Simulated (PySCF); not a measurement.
C$_{4}$H$_{12}$NSi (SMILES C[N][Si](C)(C)C), doublet, at a GFN2-xTB geometry. Base run: PySCF with SVWN5/STO-3G.

The PySCF input:
```python
from pyscf import gto, scf, dft

mol = gto.Mole()
mol.atom = '''
    C     2.438244   -0.046910    0.628698
    N     1.170687   -0.603093    0.428298
    Si   -0.310018    0.009134   -0.080628
    C    -0.442604    1.866722   -0.518810
    C    -1.578780   -0.402114    1.299921
    C    -0.842829   -1.033978   -1.601426
    H     2.514826    1.025359    0.414601
    H     3.163570   -0.587350    0.007578
    H     2.742482   -0.225817    1.667636
    H    -1.442609    2.149792   -0.834118
    H     0.239295    2.122880   -1.325197
    H    -0.182143    2.484713    0.336239
    H    -1.410067    0.213975    2.175171
    H    -2.588183   -0.228596    0.944912
    H    -1.489034   -1.440960    1.591377
    H    -0.233030   -0.796591   -2.465073
    H    -0.733713   -2.089455   -1.386332
    H    -1.880147   -0.836492   -1.846384
'''
mol.basis = 'sto-3g'
mol.charge = 0
mol.spin = 1
mol.verbose = 4
mol.build()

mf = dft.UKS(mol)
mf.xc = 'lda,vwn'
mf.kernel()
mf.analyze()
```

Variants of this job, named by their change:

```tsv
change	ΔE vs base (mEh)	fitting functions	dipole (D)
base	0.000	-	1.03
auxbasis = def2-svp-ri	-447.9	470	1.03
auxbasis = def2-tzvp-ri	-16.494	673	1.03
auxbasis = cc-pvtz-jkfit	-0.463	876	1.03
auxbasis = cc-pvdz-jkfit	-0.554	738	1.03
auxbasis = autoaux	-11.299	516	1.04
auxbasis = def2-universal-jfit	-3.266	428	1.03
auxbasis = even-tempered beta=1.6	-10.864	551	1.04
auxbasis = def2-universal-jkfit	-2.335	721	1.03
auxbasis = cc-pvqz-jkfit	-0.359	1290	1.03
```

A fitting set is made for a task (jfit for Coulomb, jkfit for Coulomb and exchange, ri for correlation) and for a family of orbital bases.

Open shells are given as the SCF converged; they aren't shown to be the lowest states, and a large step between rows can be another state.
